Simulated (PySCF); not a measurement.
**J couplings in Ga(H2O)Me3**

Geometry (Å), atoms numbered from 1 in this order:
```xyz
16

Ga   -0.074   -0.019   -0.240
O    -0.068    0.006    1.979
H     0.285    0.854    2.278
H     0.548   -0.659    2.312
C     1.907   -0.019   -0.455
H     2.160   -0.082   -1.527
H     2.388   -0.887    0.028
H     2.387    0.897   -0.071
C    -1.046    1.697   -0.468
H    -1.252    1.870   -1.537
H    -0.469    2.565   -0.110
H    -2.019    1.689    0.050
C    -1.045   -1.729   -0.492
H    -2.033   -1.711   -0.005
H    -0.486   -2.597   -0.108
H    -1.216   -1.908   -1.567
```

Method: PBE/pcJ-1 (pcSseg-1 on Ga) (without the spin–dipole term)//PBE0-D3(BJ)/def2-SVP, PySCF 2.14.0 with density-fitted response routines; isolated molecule, single conformer, non-relativistic. Couplings are averaged over pairs made equivalent by symmetry, fast rotation or ring inversion, so a value needn't be that of the named pair in this geometry, while other rotamers aren't included; one pair stands for each set, and the list holds those of at least 1.5 Hz over up to four bonds, among pairs with at least one H or C atom (others weren't computed).

Isotopes: ¹³C, ¹H, ¹⁷O. Couplings to quadrupolar nuclei such as 17O and 33S are rarely resolved in practice.

```
  pair  bonds  J (Hz)
O2, H3      1   -69.2
C5, H6      1   116.7
O2, C5      2    -2.0
H3, H4      2    -6.3
C5, C9      2       ?
H6, H7      2       ?
O2, H6      3    -1.6
```

Q: Estimate the withheld couplings, with signs.

A: 
- ²J(C5,C9) = 8.0 Hz
- ²J(H6,H7) = -11.9 Hz (mean over equivalent pairs that range from -13.2 to -9.8 Hz in this conformer)

Relativistic effects of the heavier atoms present are left out.

The PBE/pcJ-1 Ga:pcSseg-1 indirect spin-spin coupling run behind this (16 atoms in its input) took 36 s (wall time) on one thread of Intel Xeon Platinum 8375C, with a peak memory of 1.1 GiB. The host was shared, so the time is rough.
